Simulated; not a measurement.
`CB(Cl)CF`, relaxed with RKS PBE-D4/def2-SVP from a rough embedded geometry. The force threshold is 0.03 eV/Å; the program also tests the step.

The species carries charge 0 and has multiplicity 1.

Start:

```xyz
10

C     0.375    1.312    0.292
B     0.511   -0.207   -0.047
Cl    2.179   -0.891   -0.263
C    -0.724   -1.226   -0.152
F    -1.582   -0.751   -1.180
H     0.773    1.923   -0.612
H    -0.717    1.576    0.349
H     0.885    1.563    1.170
H    -1.288   -1.103    0.783
H    -0.413   -2.195   -0.338
```

Task: By how much does the energy fall, and how many steps does the optimiser take? (An estimate is asked.)

Result: Computed: 0.49 eV, in 22 steps, 1 of them rejected.

Task: Which bonds change most? (Best estimate.)

Result: The calculation gave: C4–H10 from 1.034 to 1.118 Å; C1–H8 from 1.046 to 1.106 Å; C1–H6 from 1.161 to 1.116 Å; B2–Cl3 from 1.815 to 1.777 Å.

Task: Give the relaxed structure. (Estimate.)

Result: the program gave:
```xyz
10

C     0.370    1.347    0.152
B     0.487   -0.207    0.189
Cl    2.003   -1.007    0.658
C    -0.697   -1.169   -0.221
F    -1.855   -0.483   -0.582
H     0.550    1.651   -0.907
H    -0.662    1.681    0.380
H     1.111    1.881    0.776
H    -0.926   -1.866    0.622
H    -0.380   -1.828   -1.066
```
